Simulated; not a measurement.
Fm69+, configuration [Ar] 3d10 4s2 4p1 (the NIST ground configuration). Calculated with a radial shooting solver on a logarithmic mesh with Libxc functionals: scalar-relativistic Kohn-Sham, RPBE, spin-polarised, spherical densities, point nucleus; open shells are filled with parallel spins first (spin-orbit coupling, left out, can overturn this in heavy ions).

Local quantities along the radius. ELF = 1/(1 + alpha^2) is the electron localisation function; alpha = (tau - tau_W)/tau_unif compares the Pauli kinetic energy density with that of the uniform gas (summed over spins); s = |grad rho|/(2 (3 pi^2)^(1/3) rho^(4/3)) is the reduced gradient. tau is taken from the large components.

r (bohr),ELF,alpha,s
0.001013,1.000,0.01850,0.9576
0.001142,1.000,0.01999,0.9070
0.001287,1.000,0.02173,0.8624
0.001452,0.999,0.02378,0.8236
0.001624,0.999,0.02605,0.7922
0.001831,0.999,0.02896,0.7634
0.002064,0.999,0.03250,0.7394
0.002309,0.999,0.03654,0.7212
0.002603,0.998,0.04189,0.7060
0.002935,0.998,0.04864,0.6952
0.003309,0.997,0.05727,0.6886
0.003701,0.995,0.06764,0.6864
0.004173,0.993,0.08215,0.6880
0.004705,0.990,0.1016,0.6937
0.005305,0.984,0.1281,0.7035
0.005934,0.974,0.1619,0.7157
0.00669,0.957,0.2123,0.7316
0.007543,0.926,0.2835,0.7486
0.008505,0.871,0.3846,0.7639
0.009513,0.790,0.5151,0.7725
0.01073,0.670,0.7017,0.7688
0.01209,0.534,0.9334,0.7429
0.01353,0.425,1.164,0.6913
0.01525,0.350,1.363,0.6051
0.0172,0.328,1.431,0.4985
0.01939,0.358,1.338,0.3957
0.02169,0.431,1.149,0.3251
0.02445,0.539,0.9242,0.2879
0.02757,0.647,0.7388,0.2880
0.03108,0.724,0.6171,0.3160
0.03477,0.760,0.5624,0.3585
0.0392,0.757,0.5673,0.4133
0.0442,0.704,0.6483,0.4681
0.04943,0.603,0.8107,0.5048
0.05574,0.462,1.079,0.5043
0.06284,0.354,1.349,0.4400
0.07085,0.334,1.412,0.3285
0.07925,0.403,1.218,0.2405
0.08936,0.542,0.9187,0.2123
0.1007,0.675,0.6931,0.2506
0.1136,0.751,0.5753,0.3326
0.1271,0.768,0.5492,0.4358
0.1433,0.729,0.6101,0.5696
0.1615,0.612,0.7958,0.7180
0.1821,0.429,1.153,0.8487
0.2037,0.292,1.556,0.9062
0.2297,0.263,1.673,0.9021
0.259,0.362,1.327,0.9556
0.2896,0.529,0.9444,1.169
0.3266,0.659,0.7195,1.637
0.3682,0.661,0.7165,2.459
0.4151,0.505,0.9905,3.916
0.4643,0.244,1.759,6.427
0.5236,0.054,4.179,11.79
0.5903,0.006,12.58,23.67
0.6656,0.000,48.03,52.78
0.7444,0.000,210.6,124.3

On this mesh the ELF has minima near r = 0.017, 0.071, 0.23 bohr, which separate the shells, and maxima near 0.035 (0.76), 0.13 (0.77), 0.37 (0.66).

The calculation behind this took 0.29 s of wall time on one thread (processor not recorded).
